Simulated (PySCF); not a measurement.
Isomers of C3H10F2N2Si side by side.

PySCF, CAM-B3LYP/def2-SVPD, density fitting, gas phase; each molecule at its own GFN2-xTB geometry, one conformer. Singlet excitations by full TDDFT with frozen cores and triplets by Tamm–Dancoff TDDFT. 

Torsions of the conformers computed, which needn't be the lowest (atom-mapped SMILES):
- `[CH3:1][NH:2][Si@H:3]([NH2:4])[CH2:5][CH:6]([F:7])[F:8]`: C1–N2–Si3–N4 -75°, N2–Si3–C5–C6 48°, Si3–C5–C6–F7 -71°, H–N4–Si3–N2 -177°, H–N4–Si3–N2 44°
- `[CH3:1][N:2]([CH3:3])[Si@@H:4]([NH2:5])[CH:6]([F:7])[F:8]`: C1–N2–Si4–N5 81°, N2–Si4–C6–F7 169°, H–N5–Si4–N2 151°, H–N5–Si4–N2 -61°
- `[CH3:1][NH:2][Si:3]([F:4])([F:5])[N:6]([CH3:7])[CH3:8]`: C1–N2–Si3–F4 -79°, N2–Si3–N6–C7 -43°
- `[CH3:1][C@@H:2]([F:3])[Si:4]([NH2:5])([NH2:6])[CH2:7][F:8]`: C1–C2–Si4–N5 58°, C2–Si4–C7–F8 177°, H–N5–Si4–C2 158°, H–N5–Si4–C2 -64°, H–N6–Si4–C2 -37°, H–N6–Si4–C2 -175°

The conformers of `N[SiH](N)[C@H](F)CCF`, `N[SiH2]NCCC(F)F` and `NC[C@H]([SiH2]N)C(F)F` aren't listed.

Reference: `CN[Si@H](N)CC(F)F`, with HOMO energy -8.25 eV, LUMO energy 1.01 eV, lowest singlet excitation 6.15 eV, lowest triplet excitation 5.95 eV and mean polarisability 79.5 au.

Changes against it:

```csv
molecule,Δ electronic energy (kcal/mol),Δ HOMO energy (eV),Δ LUMO energy (eV),Δ lowest singlet excitation (eV),Δ lowest triplet excitation (eV),Δ mean polarisability (au)
CN[Si](F)(F)N(C)C,-73.3,-0.04,+0.01,+0.18,+0.22,-4.4
N[SiH2]NCCC(F)F,+6.8,-0.05,+0.08,+0.11,+0.05,+0.6
C[C@@H](F)[Si](N)(N)CF,-0.5,-0.53,-0.12,+0.43,+0.31,-1.0
NC[C@H]([SiH2]N)C(F)F,+21.9,-0.27,0.00,+0.25,+0.13,+0.4
```

Rows whose labels were lost:

| row | Δ electronic energy (kcal/mol) | Δ HOMO energy (eV) | Δ LUMO energy (eV) | Δ lowest singlet excitation (eV) | Δ lowest triplet excitation (eV) | Δ mean polarisability (au) |
| --- | --- | --- | --- | --- | --- | --- |
| P | +1.5 | -0.34 | +0.05 | +0.38 | +0.27 | -0.9 |
| Q | +17.1 | +0.21 | -0.02 | -0.09 | -0.11 | +0.1 |

Problem. Which row belongs to which of `CN(C)[Si@@H](N)C(F)F` and `N[SiH](N)[C@H](F)CCF`?

Solution. P = `N[SiH](N)[C@H](F)CCF` and Q = `CN(C)[Si@@H](N)C(F)F`. P and Q are told apart most clearly by the electronic energy (+1.5 against +17.1 kcal/mol).

Timing: 7 timed runs behind this (TDDFT CAM-B3LYP/def2-SVPD; inputs of 18 atoms) took 1.9 to 2.4 min of wall time each (median 2.1 min), on one thread of Arm Neoverse N1. The hosts were shared with other jobs.
